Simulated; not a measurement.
Trial structure: Si(Me)3(NMe2), start shape: square pyramidal with the centre at the apex.

```xyz
22

C     -0.4749    -2.1433     0.9002
N      0.1305    -1.0067     0.2480
C      0.1463    -1.1684    -1.1854
Si     0.1305     0.5638     0.9804
C     -1.6073     0.5638     0.1700
C      0.1305     2.2899     0.1754
C      1.8575     0.5638     0.1750
H     -0.3988    -2.0366     1.9774
H     -1.5315    -2.2529     0.6295
H      0.0474    -3.0551     0.6023
H     -0.8662    -1.2164    -1.6030
H      0.6725    -0.3390    -1.6464
H      0.6622    -2.0958    -1.4433
H     -2.1102    -0.3893     0.3112
H     -2.2456     1.3336     0.5917
H     -1.5482     0.7433    -0.9001
H      1.1313     2.6151    -0.0856
H     -0.3039     3.0400     0.8288
H     -0.4603     2.2787    -0.7346
H      1.9334     1.3647    -0.5519
H      2.0608    -0.3651    -0.3484
H      2.6443     0.7120     0.9088
```
Charge 0, spin multiplicity 1.

Method: PBE0/def2-SVP, restricted.

After 37 energy evaluations the energy has fallen by 188.5 kcal/mol and the intended bonds are there, in a shape that is tetrahedral. The end point (Cs): minimum.

Final geometry:
Bond lengths (Å): C1–N2 1.439, C1–H8 1.100, C1–H9 1.107, C1–H10 1.111, N2–C3 1.439, N2–Si4 1.755, C3–H11 1.107, C3–H12 1.100, C3–H13 1.111, Si4–C5 1.882, Si4–C6 1.882, Si4–C7 1.889, C5–H14 1.101, C5–H15 1.102, C5–H16 1.101, C6–H17 1.101, C6–H18 1.102, C6–H19 1.101, C7–H20 1.102, C7–H21 1.102, C7–H22 1.102; angles (°): N2–C1–H8 111.2, N2–C1–H9 111.0, N2–C1–H10 113.2, H8–C1–H9 107.0, H8–C1–H10 107.4, H9–C1–H10 106.7, C1–N2–C3 112.9, C1–N2–Si4 121.8, C3–N2–Si4 121.7, N2–C3–H11 111.0, N2–C3–H12 111.2, N2–C3–H13 113.2, H11–C3–H12 107.0, H11–C3–H13 106.7, H12–C3–H13 107.4, N2–Si4–C5 108.6, N2–Si4–C6 108.6, N2–Si4–C7 112.7, C5–Si4–C6 109.5, C5–Si4–C7 108.7, C6–Si4–C7 108.7, Si4–C5–H14 112.7, Si4–C5–H15 109.6, Si4–C5–H16 111.2, H14–C5–H15 107.1, H14–C5–H16 108.1, H15–C5–H16 107.9, Si4–C6–H17 112.7, Si4–C6–H18 109.6, Si4–C6–H19 111.2, H17–C6–H18 107.1, H17–C6–H19 108.1, H18–C6–H19 107.9, Si4–C7–H20 111.1, Si4–C7–H21 111.1, Si4–C7–H22 111.5, H20–C7–H21 107.6, H20–C7–H22 107.6, H21–C7–H22 107.7.

Bonds are judged by distance (1.2 times the sum of covalent radii, 1.32 for bridging hydrogen, 1.5 where pieces are held stiffly; atoms across a flat four-ring of two O, N, S or halogen bridges, and doubly bridged s-block atoms, are not joined).
